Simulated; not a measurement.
Program: an electronic-structure code.

input.yaml

```yaml
crystal:
  periodic: [false, false, false]
  atoms:
    - { symbol: C, position_ang: [0.158344, 0.403092, 1.680635] }
    - { symbol: B, position_ang: [-0.822705, -0.382425, 0.722039] }
    - { symbol: Cl, position_ang: [-2.283667, -1.140134, 1.471918] }
    - { symbol: "N", position_ang: [-0.655353, -0.536504, -0.657752] }
    - { symbol: Ge, position_ang: [0.705363, 0.098741, -1.741601] }
    - { symbol: H, position_ang: [-0.37962, 1.214198, 2.178329] }
    - { symbol: H, position_ang: [1.026232, 0.832276, 1.176395] }
    - { symbol: H, position_ang: [0.518822, -0.260766, 2.470512] }
    - { symbol: H, position_ang: [-1.366968, -1.062248, -1.130039] }
    - { symbol: H, position_ang: [0.751339, 1.628778, -1.691208] }
    - { symbol: H, position_ang: [2.052608, -0.470563, -1.287578] }
    - { symbol: H, position_ang: [0.372803, -0.379544, -3.157749] }
magnetization:
  spin_polarized: true
  initial_magnetization: 1
basis:
  gaussian: { orbitals: def2-SVP }
hamiltonian:
  xc: hf
neb:
  order_check: false
  images: 5
  f_tol: 0.5
  max_iterations: 8
  initial_path: idpp
  final_atoms:
    - { symbol: C, position_ang: [0.13368075, 0.44638343, 1.67183554] }
    - { symbol: B, position_ang: [-0.87531961, -0.28897127, 0.70260375] }
    - { symbol: Cl, position_ang: [-2.41768691, -0.90170391, 1.42166495] }
    - { symbol: "N", position_ang: [-0.67314707, -0.50379013, -0.66439306] }
    - { symbol: Ge, position_ang: [0.77040991, -0.01656229, -1.71736238] }
    - { symbol: H, position_ang: [0.41633914, -0.22069479, 2.4902759] }
    - { symbol: H, position_ang: [-0.35420131, 1.31053988, 2.13015458] }
    - { symbol: H, position_ang: [1.04792714, 0.79218967, 1.18566918] }
    - { symbol: H, position_ang: [-1.40817223, -0.98732778, -1.14583997] }
    - { symbol: H, position_ang: [0.94284928, 1.50497426, -1.70834228] }
    - { symbol: H, position_ang: [2.05011889, -0.68136621, -1.20233025] }
    - { symbol: H, position_ang: [0.44440003, -0.50876986, -3.13003497] }
```

Command:

```bash
$ dft run input.yaml --threads 2 --pin off --max-ram 3072MiB --backend cpu --events-out ev --progress --plain --runs-dir out
```

What does the program answer?

The input was rejected before any iteration.

```
Error: a molecule whose nuclei and cores have a total charge of 74 cannot have a net charge of 0 together with 1 unpaired electrons
```

Cost: the run behind this (12 atoms in its input) lasted 0.02 s of wall time on 2 threads of AMD EPYC 9R45 (Zen 5), with a peak memory of 0.054 GiB. The host was shared, and the program was a development build.
